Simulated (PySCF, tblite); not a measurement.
Isomers of C3H10NPSi, one GFN2-xTB conformer each. Single-point energies are computed at PBE0/pcSseg-1 (PySCF, gas phase, no added dispersion term), electronic only.

Question: Rank them by PBE0/pcSseg-1 energy, lowest first (kJ/mol).
A. `[CH2:1]=[CH:2][N:3]([CH3:4])[SiH2:5][PH2:6]` with C1–C2–N3–C4 -1°, C2–N3–Si5–P6 -1°, N3–Si5–P6–H -78° and -171°
B. `[H]/P=C(/[SiH3])N(C)C`
C. `C[P@@]1(=N)C[C@H]1[SiH3]`
D. `CP1(=N[SiH3])CC1`

Answer: A (0.0), D (49.6), B (85.7), C (127.0).

As drawn, the lowest has a C=C bond outside aromatic rings, which the highest lacks; the highest has a three-membered ring, an N–H bond and an Si–C bond, which the lowest lacks. GFN2-xTB itself gives, in the same order: 0.0, 64.7, 93.8, 147.9. Both levels put the same isomer lowest; measured from each level's own lowest isomer, the values differ by up to 20.9 kJ/mol (C[P@@]1(=N)C[C@H]1[SiH3]: 147.9 against 127.0).

Q: Which frontier levels, dipoles and rotational constants go with these structures?

A: 
```csv
SMILES,"HOMO (eV, PBE0/pcSseg-1)",LUMO (eV),dipole (D),"A, B, C (MHz)"
C=CN(C)[SiH2]P,-5.99,0.25,1.75,"3639, 1423, 1050"
CP1(=N[SiH3])CC1,-6.41,0.62,3.89,"3938, 1545, 1249"
[H]/P=C(/[SiH3])N(C)C,-5.75,-0.80,3.95,"2497, 2077, 1171"
C[P@@]1(=N)C[C@H]1[SiH3],-6.25,0.58,3.02,"3812, 1515, 1358"
```

Q: What happens when harmonic zero-point energies from GFN2-xTB frequencies are added?

A: 
```tsv
SMILES	ZPE (kJ/mol)	electronic (kJ/mol)	with ZPE (kJ/mol)
C=CN(C)[SiH2]P	313.8	0.0	0.0
CP1(=N[SiH3])CC1	310.6	49.6	46.4
[H]/P=C(/[SiH3])N(C)C	312.8	85.7	84.7
C[P@@]1(=N)C[C@H]1[SiH3]	308.7	127.0	121.9
```

The zero-point energies span 5.1 kJ/mol. The order is unchanged.

Q: As an exercise, what shares would exp(−E/RT) give at 2000 K from these electronic energies alone (no entropy, no degeneracies)?

A: RT = 16.629 kJ/mol: C=CN(C)[SiH2]P 94.6 %, CP1(=N[SiH3])CC1 4.8 %, [H]/P=C(/[SiH3])N(C)C 0.5 %, C[P@@]1(=N)C[C@H]1[SiH3] under 0.1 %.

Wall times with 16 atoms in the input, where recorded: PBE0/pcSseg-1 NMR shielding in PySCF (4 runs), 21 to 62 s each. They ran on one thread of various Arm Neoverse processors (where recorded). Each time covers all that its run computed. Some hosts were shared with other jobs, which can slow a run.
